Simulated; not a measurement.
Saddle point of C₂H₆BClO, closed shell (C₂H₆BClO ([CH3][O][B]([CH3])[Cl]) → CH₂BCl ([CH2][B][Cl]) + CH₄O ([CH3][OH]) (still joined by a long B–O bond); bonds formed: O2–H5; bonds broken: C4–H5; bonds weakened to dative contacts: B1–O2), PBE0-D4/def2-TZVP structure:

```
atom    x (Å)    y (Å)    z (Å)
  B1  -0.4802   0.4040  -0.8667
  O2   0.7454   0.3595   0.0201
  C3   1.3042  -0.8855   0.4550
  C4  -1.5577   0.7955   0.0204
  H5  -0.0670   0.9740   0.5636
 Cl6  -0.1960   0.2599  -2.5878
  H7   2.1824  -0.6714   1.0615
  H8   1.5922  -1.4498  -0.4325
  H9   0.5705  -1.4502   1.0330
 H10  -2.4613   1.3093  -0.2837
 H11  -1.6325   0.3548   1.0174
```

Energies are electronic, without zero-point energy. Barriers and step energies count from the start structure reached by relaxing down the imaginary mode; all methods use the PBE0-D4 structures, on which another method's saddle can fall below an end. Computed with an electronic-structure code (basis: def2-TZVPP, with def2-QZVPP for the basis limit); correlated methods freeze the cores. B3LYP uses VWN-RPA correlation. Extrapolation: Hartree–Fock as exp(−7.88 √X), correlation as X^−2.97.

```json
{"method": "SPW92", "barrier (eV)": "?", "step energy (eV)": "2.806"}
{"method": "PBE-D4", "barrier (eV)": "3.303", "step energy (eV)": "2.867"}
{"method": "BLYP-D4", "barrier (eV)": "3.430", "step energy (eV)": "2.877"}
{"method": "r2SCAN-D4", "barrier (eV)": "3.503", "step energy (eV)": "2.963"}
{"method": "B97M-V", "barrier (eV)": "?", "step energy (eV)": "2.992"}
{"method": "PBE0-D4", "barrier (eV)": "3.518", "step energy (eV)": "2.953"}
{"method": "B3LYP-D4", "barrier (eV)": "3.592", "step energy (eV)": "2.948"}
{"method": "r2SCAN0-D4", "barrier (eV)": "3.634", "step energy (eV)": "3.008"}
{"method": "BHLYP-D4", "barrier (eV)": "3.850", "step energy (eV)": "3.052"}
{"method": "CAM-B3LYP-D4", "barrier (eV)": "3.660", "step energy (eV)": "2.991"}
{"method": "wB97X-V", "barrier (eV)": "3.686", "step energy (eV)": "3.023"}
{"method": "wB97M-V", "barrier (eV)": "3.592", "step energy (eV)": "2.935"}
{"method": "B2PLYP", "barrier (eV)": "?", "step energy (eV)": "2.964"}
{"method": "PBE-QIDH", "barrier (eV)": "3.649", "step energy (eV)": "3.005"}
{"method": "RPA on PBE", "barrier (eV)": "3.590", "step energy (eV)": "2.896"}
{"method": "HF", "barrier (eV)": "4.279", "step energy (eV)": "3.212"}
{"method": "MP2", "barrier (eV)": "3.565", "step energy (eV)": "2.933"}
{"method": "CCSD", "barrier (eV)": "3.752", "step energy (eV)": "2.967"}
{"method": "CCSD(T)", "barrier (eV)": "3.630", "step energy (eV)": "2.916"}
```

Fill in the withheld barriers. (To be estimated.)

By the calculation: SPW92 3.130; B2PLYP 3.625; B97M-V 3.656 eV. Each is the energy of the saddle less that of the start structure, by the same method.

For comparison, the barrier by CCSD(T) at an estimated basis limit (MP2 extrapolated from triple and quadruple zeta, plus CCSD(T) − MP2 in triple zeta) is 3.633 eV.

No T1 diagnostic of these runs exceeds 0.013.

Labels in which every atom is bracketed show which atoms are joined, not bond orders.

For scale, one of the runs: CCSD(T)/def2-TZVPP, 250 basis functions, launched by `dft run in.yaml --threads 4 --pin off --events-out ev --progress --plain --max-ram 9574MiB`. The run took 4.2 min on 4 CPU threads of an Intel Xeon (shared host), with 5.5 GiB of host memory at its peak.
